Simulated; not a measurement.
Reactions of `[OH][Hf]([F])([F])[F]`.

Isolated molecules relaxed with PBE0-D4/def2-TZVP; ΔE leaves out vibrations. CCSD(T)/CBS is the MP2 limit (def2-TZVPP, def2-QZVPP) plus CCSD(T) − MP2 in def2-TZVPP, frozen cores. This one scheme is used for every species. Functionals use def2-TZVPP. Elements past krypton have def2 core potentials. For Br, Hf, I, Se outer-core shells are correlated without core-valence functions, which leaves a few kJ/mol of doubt a bond. Scalar relativity is left out up to krypton. Each species was taken in one conformer, which may not be the lowest. Close contacts that the SMILES don't draw, and that count in the energies: H···Hf 2.70 Å in `C[S][Hf]([F])([F])[F]`.

```json
{"reaction": "`[OH][Hf]([F])([F])[F]` + H₂S → `[OH][Hf]([F])([F])[SH]` + H–F", "MP2/CBS(def2) (kcal/mol)": "18.5", "PBE-D4 (kcal/mol)": "20.3", "ωB97M-V (kcal/mol)": "21.8"}
{"reaction": "`[OH][Hf]([F])([F])[F]` + `CCNC` → `CC[N](C)[Hf]([F])([F])[F]` + H₂O", "MP2/CBS(def2) (kcal/mol)": "14.2", "PBE-D4 (kcal/mol)": "15.0", "ωB97M-V (kcal/mol)": "17.1"}
{"reaction": "`[OH][Hf]([F])([F])[F]` + HBr → `[OH][Hf]([F])([F])[Br]` + H–F", "MP2/CBS(def2) (kcal/mol)": "0.8", "PBE-D4 (kcal/mol)": "4.8", "ωB97M-V (kcal/mol)": "4.5"}
{"reaction": "`[OH][Hf]([F])([F])[F]` + HBr → `[F][Hf]([F])([F])[Br]` + H₂O", "MP2/CBS(def2) (kcal/mol)": "-7.1", "PBE-D4 (kcal/mol)": "-5.9", "ωB97M-V (kcal/mol)": "-5.2"}
{"reaction": "`[OH][Hf]([F])([F])[F]` + CH₃SH → `C[S][Hf]([F])([F])[F]` + H₂O", "MP2/CBS(def2) (kcal/mol)": "10.3", "PBE-D4 (kcal/mol)": "10.1", "ωB97M-V (kcal/mol)": "12.6"}
{"reaction": "`[OH][Hf]([F])([F])[F]` + `C#C` → `C#[C][Hf]([OH])([F])[F]` + H–F", "MP2/CBS(def2) (kcal/mol)": "32.8", "PBE-D4 (kcal/mol)": "34.4", "ωB97M-V (kcal/mol)": "35.5"}
{"reaction": "`[OH][Hf]([F])([F])[F]` + HI → `[F][Hf]([F])([F])[I]` + H₂O", "MP2/CBS(def2) (kcal/mol)": "-5.4", "PBE-D4 (kcal/mol)": "-3.2", "ωB97M-V (kcal/mol)": "-1.9"}
{"reaction": "`[OH][Hf]([F])([F])[F]` + `CNC` → `C[N](C)[Hf]([F])([F])[F]` + H₂O", "MP2/CBS(def2) (kcal/mol)": "14.0", "PBE-D4 (kcal/mol)": "14.5", "ωB97M-V (kcal/mol)": "16.6"}
{"reaction": "`[OH][Hf]([F])([F])[F]` + `C[SeH]` → `C[Se][Hf]([OH])([F])[F]` + H–F", "MP2/CBS(def2) (kcal/mol)": "16.8", "PBE-D4 (kcal/mol)": "20.1", "ωB97M-V (kcal/mol)": "21.7"}
{"reaction": "`[OH][Hf]([F])([F])[F]` + H₂O → `[OH][Hf]([OH])([F])[F]` + H–F", "MP2/CBS(def2) (kcal/mol)": "9.9", "PBE-D4 (kcal/mol)": "12.6", "ωB97M-V (kcal/mol)": "11.7"}
```

Question: Give the CCSD(T)/CBS values in the same order. (An estimate is asked.)

Answer: the program gave: 19.5, 14.9, 2.2, -6.5, 10.9, 33.2, -3.7, 14.6, 18.4, 10.6 kcal/mol.

Largest T1 diagnostic: 0.016, for `C#[C][Hf]([OH])([F])[F]`.

Wall times of runs on species here (2 to 16 atoms): PBE-D4/def2-TZVPP single point (21 runs), 0.2 to 4.5 s each on 2 to 4 threads, plus one NVIDIA H100 GPU for 3 of the runs; CCSD(T)/def2-QZVPP single point (7 runs), 0.75 to 14 s each on 2 to 4 threads; MP2/def2-QZVPP single point (14 runs), 4.2 to 29 s each on 2 to 4 threads, plus one NVIDIA H100 GPU for 4 of the runs; PBE0-D4/def2-TZVP vibrational analysis (19 runs), 0.8 s to 3.4 min each on 2 to 4 threads, plus one NVIDIA H100 GPU for 2 of the runs. They ran on various AMD EPYC, Arm Neoverse and Intel Xeon processors (where recorded). Some hosts and some GPUs were shared with other jobs. The program was a development build.
